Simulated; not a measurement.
The numbers below are computed, except where a source is named.
Task: Neutral thorium: order these configurations by energy. Code: a radial shooting solver on a logarithmic mesh with Libxc functionals. Model: scalar-relativistic Kohn-Sham, BLYP, spin-polarised, spherical densities, finite nucleus; Fermi nuclear charge, rms radius of each element as measured or else 0.836 A^(1/3) + 0.57 fm. Open shells are filled with parallel spins first. [Rn] 5f1 6d1 7s2; [Rn] 5f1 6d2 7s1; [Rn] 6d1 7s2 7p1; [Rn] 6d2 7s1 7p1; [Rn] 6d2 7s2; [Rn] 6d3 7s1.

Result: From the lowest, in eV above it: [Rn] 6d2 7s2 0.000; [Rn] 5f1 6d1 7s2 0.299; [Rn] 6d3 7s1 0.571; [Rn] 5f1 6d2 7s1 1.393; [Rn] 6d1 7s2 7p1 2.369; [Rn] 6d2 7s1 7p1 2.548.

Cost: 6 timed runs behind this needed 0.34 to 5 s of wall time each (median 0.36 s), on one thread (processor not recorded).
